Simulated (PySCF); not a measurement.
B3LYP has the VWN-RPA correlation part, as in Gaussian. 

CH4B2, SMILES `B1CB1` (charge 0, multiplicity 1)

Computed with B3LYP-D3(BJ)/def2-TZVP (PySCF).

```
Item                                 Result
-------------  ----------------------------
HOMO                               -7.34 eV
dipole moment                        2.04 D
LUMO                               -0.97 eV
HOMO–LUMO gap                       6.37 eV
total energy                    -90.1679 Ha
cost           very roughly 14 core-seconds
```

```xyz
7

B     -0.6738    -0.6761    -0.1690
B      0.8262    -0.6326     0.1479
C      0.1748     0.6789     0.0641
H     -1.8118    -0.8719    -0.4167
H      1.9209    -1.0006     0.3655
H     -0.9255     0.7910    -0.1661
H      0.4891     1.7113     0.1742
```
